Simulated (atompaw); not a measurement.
## PBE PAW (atompaw) dataset for chlorine (Cl), scalar-relativistic all-electron reference.

Input for atompaw 4.2.0.5:

```
Cl 17
GGA-PBE scalarrelativistic loggrid 1500 logderivrange -21 5 261
3 3 0 0 0 0
3 1 5
0 0 0
c
v
v
v
v
1
0.75 0.65 0.50 0.65
n
n
custom rrkj vanderbiltortho sinc
2 -0.5 ultrasoft
0.60
0.75
0.55
0.75
PWSCFOUT
UPFDX 0.0125d0 UPFXMIN -7.d0 UPFZMESH 17.d0
END
```

Command:

```bash
atompaw < Cl.input > Cl.log
```

The program printed (summary file):

```
Completed calculations for Cl (AE)

 Exchange-correlation type: GGA, Perdew-Burke-Ernzerhof

 Radial integration grid is logarithmic
 r0 =   4.7245608E-04 h =   8.0317534E-03   n =      1500 rmax =   8.0000000E+01

 Scalar relativistic calculation

 AEatom converged in  30 iterations
   nz     =  17.00
   delta  =       4.601310097664E-17

 All Electron Orbital energies:
  n  l      occupancy      energy
  1  0      2.0000000E+00 -2.0221738E+02
  2  0      2.0000000E+00 -1.8572892E+01
  3  0      2.0000000E+00 -1.5208346E+00
  2  1      6.0000000E+00 -1.4084503E+01
  3  1      5.0000000E+00 -6.3173377E-01

 Total energy
   Total                    :     -922.86664882936543

 ---
 Completed calculations for Cl (SC)

 Exchange-correlation type: GGA, Perdew-Burke-Ernzerhof

 Radial integration grid is logarithmic
 r0 =   4.7245608E-04 h =   8.0317534E-03   n =      1500 rmax =   8.0000000E+01

 Scalar relativistic calculation

 SCatom converged in   1 iterations
   nz     =  17.00
   delta  =       3.856244386084E-17

 Valence Electron Orbital energies:
  n  l      occupancy      energy
   2  0      2.0000000E+00 -1.8572892E+01
   3  0      2.0000000E+00 -1.5208346E+00
   2  1      6.0000000E+00 -1.4084503E+01
   3  1      5.0000000E+00 -6.3173377E-01

 Total energy
   Total                    :     -922.86664883100843
   Valence                  :     -384.53685579037870

 PAW parameters:
       lmax =            1
         rc =   0.75198097530287167
        irc =          919
   rc_shape =   0.65069546275375467
    rc_vloc =   0.50311200239467924
    rc_core =   0.65069546275375467
   Vloc: Non norm-conserving form with l= 2;e=  -5.0000E-01
   Projector type: RRKJ pseudization + Vanderbilt ortho.
   Sinc^2 compensation charge shape zeroed at   6.5070E-01

 Number of basis functions     4
 No.   n  nodes  l      Energy         Cp coeff         Occ
  1    2    1    0   -0.1857289E+02 -0.4566395E+00  0.2000000E+01
  2    3    2    0   -0.1520835E+01 -0.1500599E+01  0.2000000E+01
  3    2    0    1   -0.1408450E+02 -0.2757540E+00  0.6000000E+01
  4    3    1    1   -0.6317338E+00 -0.7386277E+00  0.5000000E+01

 Eigenvalues of overlap operator (in the basis of projectors):
    1        1.51612660E-01
    2        2.26235264E-01
    3        2.18470328E+01
    4        3.50190047E+01

 Orbital leakage outside PAW augmentation regions
   orb  is_core?  %out_of_sphere
   1 0    T           0.00
   2 0    F           6.77
   3 0    F          94.17
   2 1    F           6.26
   3 1    F          95.75

 Summary of PAW energies
   Total valence energy     :   -384.55040516777899
   Smooth energy            :    264.31041995055114
   One center               :   -648.86082511833013
   Smooth kinetic           :    234.14691822476243
   Vloc energy              :    -69.41015160098067
   Smooth exch-corr         :    -32.37884256136995
   One-center xc            :    -23.76495469416906
```

The run took about 1.6 s on one core of a shared server CPU.
